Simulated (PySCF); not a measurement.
In2(mu-F)2(Me)4 (C₄H₁₂F₂In₂), SMILES [CH3][In]([CH3])[F].[CH3][In]([F])[CH3] (of the two monomers; the molecule is their bridged dimer), neutral, multiplicity 1.

Geometry optimised at PBE0-D3(BJ)/def2-SVP. The isomer is the one that the SMILES or the coordinates give; other isomers of the formula were not compared. The def2 effective core potentials stand for the cores of In; spin–orbit coupling is left out.

Level of theory: IEF-PCM-B3LYP/def2-SVP (PySCF).

The values are the electrostatic part of the solvation free energy, E(continuum) − E(gas) at the gas-phase geometry, in a cavity of scaled van der Waals radii (PySCF's table); cavitation and dispersion terms are not included. A continuum can't describe solvent molecules that bind to the metal. In vacuum the orbital gap is 6.97 eV. The dipole moment in vacuum is 0.02 D.

Task: Estimate the values in water (ε = 78.36), dimethylsulfoxide (ε = 46.83), acetone (ε = 20.49). (The exact figures need the calculation; the answer reports its results.)

Result: 
```tsv
solvent	ε	ΔG(elec) (kcal/mol)	dipole (D)	gap (eV)
water	78.36	-5.1	0.03	6.99
dimethylsulfoxide	46.83	-5.0	0.03	6.98
acetone	20.49	-4.8	0.03	6.98
```
